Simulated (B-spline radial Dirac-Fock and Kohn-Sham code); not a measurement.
## The N7-O45O45 Auger spectrum of Bk²⁺

System: Bk²⁺, configuration [Rn] 5f9.

Level of theory: Dirac-Fock energy differences between relaxed states, corrected for Breit and QED terms; a radial B-spline solver. The two-hole levels come from diagonalising the Coulomb interaction among the jj configurations; intensities are independent-particle Coulomb rates. Kinetic energies are from the vacuum level. Electron correlation is not included. Open outer shells are spectators and are not coupled to the holes.

```csv
kinetic energy (eV),J,leading jj holes (weight),leading LS term (weight)
184.4,0,O4O4 (0.97),¹S0 (0.56)
190.2,2,O4O4 (0.99),³F2 (0.56)
199.5,4,O4O5 (0.99),¹G4 (0.88)
200.0,1,O4O5 (1.00),³P1 (1.00)
200.9,2,O4O5 (0.98),³P2 (0.51)
203.1,3,O4O5 (1.00),³F3 (1.00)
207.9,0,O5O5 (0.97),³P0 (0.56)
212.3,2,O5O5 (1.00),¹D2 (0.49)
214.3,4,O5O5 (0.99),³F4 (0.88)
```

The intensity is shared as follows: 199.5 eV 51.1 %, 214.3 eV 20.0 %, 212.3 eV 8.8 %, 203.1 eV 6.5 %, 200.9 eV 4.3 %, 184.4 eV 4.1 %, 190.2 eV 3.0 %, 207.9 eV 2.0 %, 200.0 eV 0.2 %.

The strongest line, by its leading LS label ¹G4, lies at 199.5 eV. The mean weight of the leading component is 0.99 in jj and 0.72 in LS coupling, so jj labels describe these levels better.

Values without a named source are computed, but for edge energies of neutral atoms, which are taken from tables.
